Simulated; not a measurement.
**A barrier at the coupled-cluster level**

Start structure (C2H7AlO2, singlet), relaxed at PBE0-D4/def2-TZVP:

```xyz
12
angstrom
Al -0.0948 1.1125 0.5057
C 0.7912 -0.5707 0.0802
C -0.0152 -1.5504 -0.7723
O -1.6635 1.5155 -0.0122
H -2.2061 0.9381 -0.5455
O 0.7236 2.2602 1.4462
H 1.7417 -0.3311 -0.4118
H 1.0834 -1.0412 1.0269
H 0.5389 -2.4720 -0.9738
H -0.9496 -1.8404 -0.2835
H -0.2826 -1.1206 -1.7418
H 0.3328 3.1001 1.6821
```

The step: C₂H₇AlO₂ ([CH3][CH2][Al]([OH])[OH]) → AlHO₂ ([O][Al][OH]) + C₂H₆ (CC); bonds formed: C2–H5; bonds broken: Al1–C2, O4–H5. Computed with an electronic-structure code (basis: def2-TZVPP and def2-QZVPP); correlated methods freeze the cores. Extrapolation: Hartree–Fock as exp(−7.88 √X), correlation as X^−2.97. Energies below are by CCSD(T) at an estimated basis limit (MP2 extrapolated from triple and quadruple zeta, plus CCSD(T) − MP2 in triple zeta).

(1) What are the electronic barrier and the energy of the step, from the start structure to the end structure? (Judge from chemistry; the value comes from the calculation.)

T1 diagnostic: at most 0.020.

Answers

(1) The calculation gives: Barrier 68.45 kcal/mol; step energy 53.61 kcal/mol (uphill); reverse barrier, their difference, 14.84 kcal/mol. Barrier and step energy count from the start structure, the reverse barrier from the end structure.

The saddle point: One imaginary mode of 1202i cm⁻¹.
```tsv
pair	start (Å)	saddle (Å)	end (Å)
C2–H5	3.41	1.32	1.11
Al1–C2	1.95	2.15	2.56
O4–H5	0.96	1.48	2.99
```

Zero-point energy (harmonic, PBE0-D4): ZPE is 57.88 kcal/mol at the start and 55.48 kcal/mol at the saddle, so the barrier goes from 68.45 to 66.04 kcal/mol.

Labels in which every atom is bracketed show which atoms are joined, not bond orders.

For scale, one of the runs: CCSD(T)/def2-TZVPP, 264 basis functions, launched by `dft run in.yaml --threads 8 --pin off --events-out ev --progress --plain --max-ram 19148MiB`. Time: 120 s of wall clock on 8 CPU threads of an Arm Neoverse V1; the host was shared. Peak host memory: 6.6 GiB.
